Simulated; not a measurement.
One change: `CB(Cl)CF` becomes `BCB(C)Cl`.

PBE0-D4/def2-TZVP geometries, multiplicity 1. Each molecule was computed in one conformer, which needn't be the lowest.

```tsv
property	`CB(Cl)CF`
HOMO energy (B3LYP/def2-TZVPP) / eV	-8.28
HOMO–LUMO gap (PBE0/def2-TZVPP) / eV	7.45
HOMO–LUMO gap (PBE/def2-TZVPP) / eV	4.99
HOMO–LUMO gap (B3LYP/def2-TZVPP) / eV	7.02
LUMO energy (B3LYP/def2-TZVPP) / eV	-1.26
size of the dipole moment (B3LYP/def2-TZVPP) / D	0.42
```

Q: What does the change do to each property? (Best estimate.)

A: the program gave:
```
                                        property  `BCB(C)Cl`  shift
             HOMO energy (B3LYP/def2-TZVPP) / eV       -8.16   0.12
            HOMO–LUMO gap (PBE0/def2-TZVPP) / eV        6.54  -0.91
             HOMO–LUMO gap (PBE/def2-TZVPP) / eV        4.24  -0.75
           HOMO–LUMO gap (B3LYP/def2-TZVPP) / eV        6.10  -0.92
             LUMO energy (B3LYP/def2-TZVPP) / eV       -2.06  -0.80
size of the dipole moment (B3LYP/def2-TZVPP) / D        1.50   1.08
```

With PBE0 the HOMO rises by 0.11 eV and the LUMO falls by 0.80 eV, so the gap narrows by about 0.91 eV. PBE moves the HOMO by -0.04 eV and ωB97M-V by 0.14 eV. Dipoles are sizes alone; their direction can turn.

B3LYP here is the variant with VWN-RPA as its local correlation; programs differ in this.

Positive LUMOs are unbound, so they and the gaps depend on the basis.

Wall-clock times of runs on species here (10 to 12 atoms): PBE0-D4/def2-TZVPP single point (2 runs), 2.1 to 3.1 s each; B97M-V/def2-TZVPP single point, 5.5 s; PBE0-D4/def2-TZVP relaxation (2 runs), 54 to 60 s each; PBE0-D4/def2-TZVP vibrational analysis, 1.8 min. They ran on 4 threads of Arm Neoverse V1 or Intel Xeon Platinum 8488C. The hosts were shared, so the times are rough. The program was a development build.
